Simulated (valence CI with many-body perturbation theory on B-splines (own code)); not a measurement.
Level structure of Lv⁸³⁺

Level of theory: configuration interaction combined with many-body perturbation theory (CI+MBPT): five valence electrons over a frozen Dirac-Fock core [Ar] 3d10, radial functions for each j: 11 s, 11 p, 10 d, 8 f, 5 g, 2 h, with the one-electron correlation potential Σ1, the two-electron term Σ2, the three-electron term Σ3, Breit, model QED; selected CI, second order for the rest, scaled by the run's own slope (own B-spline code, finite nucleus).

The last digits are not significant, and no measured levels were compared; by estimate large intervals hold to a few tenths of a per cent, small ones and those within an open d or f shell to about a per cent. Among the levels kept, up to 2300 cm⁻¹ of a level comes from second order outside the variational space, and about a tenth of that is noise between levels of different J, which matters for small intervals. The start configuration was taken from a lighter ion of the sequence.

Levels 46 to 90 of 167, with energies above the lowest level, (4s^2 4p1/2^2 4p3/2) J=3/2. "Leading %" is the weight of the configuration and term that name the level; weights of strongly mixed levels are sums over their largest components and can fall short. In the jj column 3d3/2^4 stands for four electrons in 3d with j = 3/2. Lifetimes count E1, E2, E3, M1 and M2 decay at the calculated energies, and are blank where another channel may lead or the interval is too uncertain; long ones can be off by a factor of two.

```
No.  Configuration  Term     J  E (eV)  Leading %  Lifetime   Second component                      Leading jj
 46       4s²4p4d²   ²H°   9/2  2008.5         42   1.93 ps  22 % 4s²4p4d² ²G°   4s^2 4p1/2 4d3/2 4d5/2 (71 %)
 47       4s²4p4d²   ⁴F°   5/2  2008.6         18    266 fs  16 % 4s²4p4d² ⁴G°   4s^2 4p1/2 4d3/2 4d5/2 (83 %)
 48       4s²4p4d²   ⁴D°   3/2  2015.0         39    272 fs  18 % 4s²4p4d² ²D°   4s^2 4p1/2 4d3/2 4d5/2 (94 %)
 49       4s²4p4d²   ⁴P°   1/2  2018.2         49    310 fs  28 % 4s²4p4d² ⁴D°   4s^2 4p1/2 4d3/2 4d5/2 (99 %)
 50       4s4p²4d²    ⁴F   3/2  2018.3         44   3.39 ps   22 % 4s4p²4d² ⁶G       4s 4p1/2^2 4d3/2^2 (99 %)
 51       4s4p²4d²    ⁴F   5/2  2028.9         22   2.69 ps   10 % 4s4p²4d² ²F       4s 4p1/2^2 4d3/2^2 (99 %)
 52       4s²4p²4f   ²G°   7/2  2031.4         49    296 fs  31 % 4s²4p²4f ⁴G°   4s^2 4p1/2 4p3/2 4f5/2 (83 %)
 53       4s²4p²4f   ⁴G°   5/2  2031.6         39    329 fs  21 % 4s²4p²4f ²D°   4s^2 4p1/2 4p3/2 4f5/2 (83 %)
 54       4s²4p²4f   ⁴F°   3/2  2033.9         70    373 fs  13 % 4s²4p²4f ²D°   4s^2 4p1/2 4p3/2 4f5/2 (96 %)
 55       4s²4p²4f   ²F°   7/2  2034.4         19   23.4 fs  14 % 4s²4p4d² ²F°   4s^2 4p1/2 4p3/2 4f5/2 (54 %)
 56       4s²4p²4f   ²F°   5/2  2037.0         38   33.1 fs   8 % 4s²4p²4f ⁴F°   4s^2 4p1/2 4p3/2 4f5/2 (65 %)
 57       4s4p²4d²    ⁴P   1/2  2043.0         42   2.75 ps   17 % 4s4p²4d² ²P       4s 4p1/2^2 4d3/2^2 (99 %)
 58       4s²4p²4f   ²D°   3/2  2048.9         44   55.1 fs  21 % 4s²4p²4f ⁴D°   4s^2 4p1/2 4p3/2 4f5/2 (79 %)
 59       4s²4p²4f   ²H°   9/2  2050.9         40    210 fs  16 % 4s²4p²4f ⁴G°   4s^2 4p1/2 4p3/2 4f5/2 (70 %)
 60       4s²4p²4f   ²P°   1/2  2054.5         65    492 fs  34 % 4s²4p²4f ⁴D°   4s^2 4p1/2 4p3/2 4f5/2 (99 %)
 61       4s²4p²4f   ²F°   5/2  2055.3         18   16.4 fs  12 % 4s²4p4d² ⁴F°   4s^2 4p1/2 4d3/2 4d5/2 (60 %)
 62       4s²4p4d²   ²P°   3/2  2057.4         22   13.5 fs  14 % 4s²4p4d² ⁴S°   4s^2 4p1/2 4d3/2 4d5/2 (77 %)
 63       4s²4p4d²   ²F°   7/2  2066.9         21   21.8 fs  16 % 4s²4p4d² ²G°   4s^2 4p1/2 4d3/2 4d5/2 (51 %)
 64       4s²4p²4f   ⁴F°   9/2  2098.6         46    896 fs  38 % 4s²4p²4f ⁴G°   4s^2 4p1/2 4p3/2 4f7/2 (99 %)
 65       4s²4p²4f   ²G°   7/2  2101.1         41    393 fs  36 % 4s²4p²4f ⁴D°   4s^2 4p1/2 4p3/2 4f7/2 (93 %)
 66       4s²4p²4f   ²D°   5/2  2102.4         48    953 fs  31 % 4s²4p²4f ⁴D°   4s^2 4p1/2 4p3/2 4f7/2 (98 %)
 67       4s²4p²4f   ²H°  11/2  2106.1         66   1.05 ps  34 % 4s²4p²4f ⁴G°  4s^2 4p1/2 4p3/2 4f7/2 (100 %)
 68       4s²4p²4f   ²F°   7/2  2106.5         72    973 fs   9 % 4s²4p²4f ⁴D°   4s^2 4p1/2 4p3/2 4f7/2 (96 %)
 69       4s²4p²4f   ²G°   9/2  2108.1         70   1.13 ps  10 % 4s²4p²4f ⁴F°   4s^2 4p1/2 4p3/2 4f7/2 (95 %)
 70       4s²4p²4f   ²F°   5/2  2118.2         50    605 fs  32 % 4s²4p²4f ²D°   4s^2 4p1/2 4p3/2 4f7/2 (98 %)
 71       4s²4p²4f   ²P°   3/2  2120.2         54    846 fs  36 % 4s²4p²4f ²D°   4s^2 4p1/2 4p3/2 4f7/2 (97 %)
 72       4s²4p²5s    ⁴P   1/2  2135.6         45   9.30 fs   33 % 4s²4p²5s ²S         4s^2 4p1/2^2 5s (100 %)
 73       4s4p²4d²    ⁴F   7/2  2227.0         21    696 fs   10 % 4s4p²4d² ⁶F   4s 4p1/2^2 4d3/2 4d5/2 (80 %)
 74       4s4p²4d²    ⁴F   5/2  2230.1         15    453 fs   11 % 4s4p²4d² ⁶G   4s 4p1/2^2 4d3/2 4d5/2 (84 %)
 75       4s4p²4d²    ²G   9/2  2232.3         17   2.06 ps    9 % 4s4p²4d² ⁴F   4s 4p1/2^2 4d3/2 4d5/2 (65 %)
 76       4s²4p4d²   ⁴D°   7/2  2233.9         39    152 fs  27 % 4s²4p4d² ²F°       4s^2 4p1/2 4d5/2^2 (97 %)
 77       4s4p²4d²    ⁴P   3/2  2236.6         26    374 fs   20 % 4s4p²4d² ⁶D   4s 4p1/2^2 4d3/2 4d5/2 (94 %)
 78       4s²4p4d²   ²G°   9/2  2237.6         37    175 fs  25 % 4s²4p4d² ⁴G°       4s^2 4p1/2 4d5/2^2 (98 %)
 79       4s²4p4d²   ²P°   3/2  2239.6         30    163 fs  24 % 4s²4p4d² ²D°       4s^2 4p1/2 4d5/2^2 (98 %)
 80       4s²4p4d²   ²F°   5/2  2241.8         39    175 fs  29 % 4s²4p4d² ²D°       4s^2 4p1/2 4d5/2^2 (99 %)
 81       4s4p²4d²    ²G   7/2  2243.2         14    170 fs   12 % 4s4p²4d² ⁴H   4s 4p1/2^2 4d3/2 4d5/2 (76 %)
 82       4s²4p²5p   ²P°   1/2  2245.0         47   17.6 fs  37 % 4s²4p²5p ⁴D°      4s^2 4p1/2^2 5p1/2 (100 %)
 83       4s4p²4d²    ²F   5/2  2248.3         19    189 fs    9 % 4s4p²4d² ⁴G   4s 4p1/2^2 4d3/2 4d5/2 (84 %)
 84        4s4p³4f    ⁴D   3/2  2249.4         13    344 fs    11 % 4s4p³4f ⁶F   4s 4p1/2^2 4p3/2 4f5/2 (53 %)
 85        4s4p³4f    ⁴F   5/2  2253.4         18    285 fs    14 % 4s4p³4f ⁶F   4s 4p1/2^2 4p3/2 4f5/2 (76 %)
 86        4s4p³4f    ⁴F   7/2  2253.4         17    200 fs    12 % 4s4p³4f ²F   4s 4p1/2^2 4p3/2 4f5/2 (80 %)
 87        4s4p³4f    ⁴D   1/2  2256.5         60    425 fs    24 % 4s4p³4f ⁶F   4s 4p1/2^2 4p3/2 4f5/2 (99 %)
 88       4s²4p4d²   ²P°   1/2  2257.4         69    160 fs  21 % 4s²4p4d² ⁴D°       4s^2 4p1/2 4d5/2^2 (99 %)
 89        4s4p³4f    ⁴D   3/2  2260.4         17    307 fs    10 % 4s4p³4f ⁶F   4s 4p1/2^2 4d3/2 4d5/2 (54 %)
 90       4s4p²4d²    ²P   1/2  2261.0         34    324 fs   20 % 4s4p²4d² ⁴D   4s 4p1/2^2 4d3/2 4d5/2 (98 %)
```

Where two levels of one J and parity lie close, their mixing, g and order are uncertain.

A run of the calculation behind this took 4 min on one thread of Arm Neoverse V2. The host was shared, so the time is rough.
